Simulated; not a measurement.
Reactions of CH₅BClFOSi, SMILES `OC(F)B([SiH3])Cl`.

Gas-phase electronic energies from the program, PBE0-D4/def2-TZVP geometries. CBS: MP2 limit from def2 TZ/QZ plus the TZ coupled-cluster correction, frozen cores. This one scheme is used for every species. Functionals use def2-TZVPP. def2 core potentials past Kr. For Ge, Sn outer-core shells are correlated without core-valence functions, which leaves a few kJ/mol of doubt a bond. Scalar relativity is left out up to krypton. One conformer a species, not always the lowest.

```json
{"reaction": "`OC(F)B([SiH3])Cl` + `BN` → `BN[SiH3]` + `OC(F)BCl`", "CCSD(T)/CBS(def2) (kJ/mol)": "-52"}
{"reaction": "`OC(F)B([SiH3])Cl` + `CCN` → `OC(F)BCl` + `CCN[SiH3]`", "CCSD(T)/CBS(def2) (kJ/mol)": "?"}
{"reaction": "`OC(F)B([SiH3])Cl` + `OC(O)[SiH3]` → `OC([SiH3])O[SiH3]` + `OC(F)BCl`", "CCSD(T)/CBS(def2) (kJ/mol)": "-97"}
{"reaction": "`OC(F)B([SiH3])Cl` + `O[SiH2]O` → `O[SiH2]OC(O)F` + `[SiH3]BCl`", "CCSD(T)/CBS(def2) (kJ/mol)": "16"}
{"reaction": "`OC(F)B([SiH3])Cl` + `[OH][GeH]([F])[SH]` → `[OH][GeH]([F])[S][SiH3]` + `OC(F)BCl`", "CCSD(T)/CBS(def2) (kJ/mol)": "-76"}
{"reaction": "`OC(F)B([SiH3])Cl` + `Cl[CH2][SnH3]` → `[SiH3][SnH2][CH2]Cl` + `OC(F)BCl`", "CCSD(T)/CBS(def2) (kJ/mol)": "?"}
{"reaction": "`OC(F)B([SiH3])Cl` + `N[SiH2]O[SiH3]` → `N[SiH2]O[SiH2][SiH3]` + `OC(F)BCl`", "CCSD(T)/CBS(def2) (kJ/mol)": "-12"}
{"reaction": "`OC(F)B([SiH3])Cl` + `N[CH2][GeH3]` → `[SiH3]N[CH2][GeH3]` + `OC(F)BCl`", "CCSD(T)/CBS(def2) (kJ/mol)": "-59"}
```

Question: Fill in the missing values. (Best estimate.)

Answer: Computed: `OC(F)B([SiH3])Cl` + `CCN` → `OC(F)BCl` + `CCN[SiH3]`: -58.7 kJ/mol; `OC(F)B([SiH3])Cl` + `Cl[CH2][SnH3]` → `[SiH3][SnH2][CH2]Cl` + `OC(F)BCl`: -47.7 kJ/mol.

Largest T1 diagnostic: 0.014, for `OC(F)B([SiH3])Cl`.

Wall-clock times of runs on species here (6 to 14 atoms): PBE0-D4/def2-TZVPP single point (19 runs), 0.65 to 10 s each on 2 to 4 threads, plus one NVIDIA H100 GPU for one of the runs; CCSD(T)/def2-TZVPP single point (19 runs), 2.1 s to 6.3 min each on 2 to 4 threads, plus one NVIDIA H100 GPU for 2 of the runs. They ran on various AMD EPYC, Arm Neoverse and Intel Xeon processors (where recorded). Some hosts and some GPUs were shared, and the program was a development build.
